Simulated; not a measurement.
`FC[BH][AlH2]` and `OC[BH][AlH2]` differ in one atom or group.

PBE0-D4/def2-TZVP geometries, multiplicity 1. Each molecule was computed in one conformer, which needn't be the lowest.

| property | `FC[BH][AlH2]` |
| --- | --- |
| size of the dipole moment (PBE/def2-TZVPP) / D | 2.82 |
| HOMO energy (B3LYP/def2-TZVPP) / eV | -6.85 |
| size of the dipole moment (ωB97M-V/def2-TZVPP) / D | 3.04 |
| LUMO energy (PBE0/def2-TZVPP) / eV | -2.11 |
| size of the dipole moment (B3LYP/def2-TZVPP) / D | 2.98 |
| HOMO energy (PBE0/def2-TZVPP) / eV | -7.03 |

Task: What does the change do to each property? (An estimate is asked.)

Result: Computed: 
```json
{"property": "size of the dipole moment (PBE/def2-TZVPP) / D", "`OC[BH][AlH2]`": "1.94", "shift": "-0.88"}
{"property": "HOMO energy (B3LYP/def2-TZVPP) / eV", "`OC[BH][AlH2]`": "-7.17", "shift": "-0.32"}
{"property": "size of the dipole moment (ωB97M-V/def2-TZVPP) / D", "`OC[BH][AlH2]`": "1.89", "shift": "-1.15"}
{"property": "LUMO energy (PBE0/def2-TZVPP) / eV", "`OC[BH][AlH2]`": "-1.79", "shift": "0.32"}
{"property": "size of the dipole moment (B3LYP/def2-TZVPP) / D", "`OC[BH][AlH2]`": "1.88", "shift": "-1.10"}
{"property": "HOMO energy (PBE0/def2-TZVPP) / eV", "`OC[BH][AlH2]`": "-7.35", "shift": "-0.32"}
```

With PBE0 the HOMO falls by 0.32 eV and the LUMO rises by 0.32 eV, so the gap widens by about 0.64 eV. PBE moves the HOMO by -0.28 eV and ωB97M-V by -0.32 eV. The zero-point energy changes by 29.6 kJ/mol with +3 modes. Dipoles are sizes alone; their direction can turn.

B3LYP here is the variant with VWN-RPA as its local correlation; programs differ in this.

Wall times of runs on species here (9 to 10 atoms): PBE0-D4/def2-TZVPP single point (2 runs), 2.5 to 3.3 s each; B97M-V/def2-TZVPP single point (2 runs), 7.5 to 12 s each; wB97M-V/def2-TZVPP single point (2 runs), 8.5 to 14 s each; PBE0-D4/def2-TZVP relaxation (2 runs), 24 s to 1.7 min each; PBE0-D4/def2-TZVP vibrational analysis (2 runs), 97 s to 2.5 min each. They ran on 2 threads of AMD EPYC 7B13 or Arm Neoverse V2. The hosts were shared, and the program was a development build.
